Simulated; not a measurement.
Wavefunction ladder for C2H7BO, SMILES `BCCO`

```xyz
11

B     0.8392   -0.1671   -1.4867
C     0.1711   -0.4996   -0.1281
C    -0.4467    0.6430    0.6528
O    -0.8149    0.2956    1.9723
H     1.0856    0.9629   -1.8041
H     1.1688   -1.0517   -2.2234
H     1.0086   -0.9234    0.4587
H    -0.5263   -1.3427   -0.2275
H    -1.3087    1.0480    0.1038
H     0.2749    1.4570    0.7536
H    -1.4518   -0.4221    1.9287
```

The species carries charge 0 and has multiplicity 1. All single points use the PBE0-D4/def2-TZVP geometry. It is one conformer, not always the lowest. Frozen core, restricted reference. CBS rows extrapolate triple and quadruple zeta; past MP2 they add the triple-zeta difference.

```
     basis     HF (Eh)  MP2 corr.  CCSD corr.       (T)  CCSD(T) total
  def2-SVP  -179.19282          ?    -0.60419  -0.01526              ?
def2-TZVPP           ?   -0.69190    -0.73234  -0.02626              ?
def2-QZVPP           ?   -0.74011           –         –              –
 CBS(def2)  -179.41136          ?    -0.81626     as TZ              ?
```

**Question.** Fill in the withheld values. (Best estimate.)

**Answer.** The calculation gave: def2-SVP MP2 corr.: -0.55471; def2-SVP CCSD(T) total: -179.81227; def2-TZVPP HF (Eh): -179.40134; def2-TZVPP CCSD(T) total: -180.15994; def2-QZVPP HF (Eh): -179.41015; CBS(def2) MP2 corr.: -0.77582; CBS(def2) CCSD(T) total: -180.25388.

Wall-clock times of runs on this molecule (11 atoms): PBE0-D4/def2-SVP single point, 0.6 s; PBE0-D4/def2-TZVPP single point, 1.6 s; PBE0-D4/def2-QZVPP single point, 4.7 s; MP2/def2-QZVPP single point, 15 s; CCSD(T)/def2-TZVPP single point, 72 s; PBE0-D4/def2-TZVP vibrational analysis, 74 s. They ran on 2 threads of Intel Xeon 6975P-C. The hosts were shared, and the program was a development build.
